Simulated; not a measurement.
Input (X2C-CCSD(T)/cc-pVTZ-DK):

Input:
```yaml
crystal:
  periodic: [false, false, false]
  atoms:
    - {symbol: C, position_ang: [-1.56289751, 0.07488891, -0.02921117]}
    - {symbol: C, position_ang: [-0.35967586, -0.44105238, -0.71570794]}
    - {symbol: C, position_ang: [0.95593966, -0.09731581, -0.06182134]}
    - {symbol: O, position_ang: [1.07916202, 0.54670366, 0.94593619]}
    - {symbol: H, position_ang: [-1.46340044, 0.65405543, 0.87601448]}
    - {symbol: H, position_ang: [-2.54601833, -0.12457396, -0.42903952]}
    - {symbol: H, position_ang: [-0.29230953, -0.09028344, -1.75903592]}
    - {symbol: H, position_ang: [-0.37919533, -1.53842485, -0.82296003]}
    - {symbol: H, position_ang: [1.84742969, -0.49352672, -0.59202579]}
basis:
  gaussian:
    orbitals: cc-pVTZ-DK
magnetization: {spin_polarized: true, initial_magnetization: 1}
correlation: {method: ccsd_t, electrons: outside_noble_gas}
```

Output:

```
Functional definition: HF
integrals: 1.17 GiB planned
1089 factors; integrals over basis functions are off by at most 1.2e-3 eV
mean field: 0.71 GiB planned
mean field evaluation 1: about -5206.8293 eV, gradient 2.7e1 eV
mean field evaluation 2: about -5206.8312 eV, gradient 2.7e1 eV
mean field evaluation 4: about -5210.4830 eV, gradient 3.8e0 eV
mean field evaluation 8: about -5210.6115 eV, gradient 2.2e-1 eV
mean field evaluation 16: about -5209.3340 eV, gradient 1.9e1 eV
mean field evaluation 32: about -5202.9285 eV, gradient 1.2e1 eV
mean field evaluation 64: about -5207.5482 eV, gradient 4.5e-4 eV
mean field -5210.61274852 eV, -191.4864866280 hartree, gradient 2.0e-6 eV, S^2 0.763579; 4 other end points of the search recorded, 0 dependent functions left out
determinant -5210.61274852 eV, -191.4864866280 hartree, with singles and doubles -5230.76794062 eV, -192.2271762758 hartree
determinant -5207.54821065 eV, -191.3738669385 hartree, with singles and doubles -5226.73565336 eV, -192.0789924524 hartree
4 core orbitals not correlated
reference -5210.61274852 eV, -191.4864866280 hartree; 12, 11 occupied and 174, 175 virtual orbitals, 1089 factors
second order -19.10070198 eV of doubles, -0.00000000 eV of singles
coupled cluster: 3.56 GiB planned
cycle   1  -19.90153385 eV  change    -1.8e0 eV  update   2.6e-2
cycle   2  -19.95302756 eV  change   -5.1e-2 eV  update   5.6e-3
cycle   3  -19.95003489 eV  change    3.0e-3 eV  update   2.8e-3
cycle   4  -19.95029960 eV  change   -2.6e-4 eV  update   9.6e-4
cycle   5  -19.95066263 eV  change   -3.6e-4 eV  update   4.7e-4
cycle   6  -19.95067719 eV  change   -1.5e-5 eV  update   1.8e-4
cycle   7  -19.95079344 eV  change   -1.2e-4 eV  update   8.1e-5
cycle   8  -19.95083123 eV  change   -3.8e-5 eV  update   3.5e-5
cycle   9  -19.95082118 eV  change    1.0e-5 eV  update   1.6e-5
perturbative correction -0.82067424 eV, -0.0301592220 hartree
Total energy: -5231.38424394 eV, -192.2498250054 hartree
Relativity: scalar
```
